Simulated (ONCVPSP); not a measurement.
## PBEsol ONCV dataset for Co (Z = 27), scalar-relativistic all-electron reference.

- Element: cobalt
- Generator: ONCVPSP 4.0.1
- Type: optimised norm-conserving Vanderbilt (ONCV)
- Functional: PBEsol
- Relativity: scalar-relativistic
- Frozen core: [Ne]
- Valence charge: 17
- Reference configuration: 3s2 3p6 3d6 (charge +3)
- Partial waves: 3s: rc 0.95 bohr, ncon 4, nbas 7, qcut 14.4 1/bohr, 2 projectors, debl 1 Ha; 3p: rc 1.10 bohr, ncon 4, nbas 9, qcut 11.1 1/bohr, 2 projectors, debl 2.2 Ha; 3d: rc 1.70 bohr, ncon 4, nbas 9, qcut 10.8 1/bohr, 2 projectors, debl 1.7 Ha
- Local potential: polynomial inside 0.80 bohr (lpopt 2, dvloc0 0 Ha)
- Core correction: Teter function, fcfact 4.75, rcfact 1.7

In the s channel the program set the typed energies aside and used -5.161, 0.250 Ha. In the p channel the program set the typed energies aside and used -3.807, 0.250 Ha.

All-electron outer shells of the reference configuration (PBEsol, scalar-relativistic, ld1.x):

| shell | level (eV) | outermost node (bohr) | outermost maximum (bohr) |
| --- | --- | --- | --- |
| 3s | -140.43 | 0.31 | 0.66 |
| 3p | -103.59 | 0.28 | 0.67 |
| 3d | -45.13 | – | 0.66 |

Calculated quality:

- Cutoffs needed: 67 Ha and 79 Ha (the cutoffs (Ha) at which the residual kinetic energy of the hardest occupied pseudo-wave falls to 1 and 0.1 mHa per electron)
- Ghost test: no bound ghost flagged; no localised positive-energy state flagged
- Configuration tests: 1 of 4 tests not solved or not reliable
- rms error of d²Exc/dni dnj: 2.36 mHa without and 2.95 mHa with the model core

Generation and tests took about 4.8 s on one core of a shared server CPU.
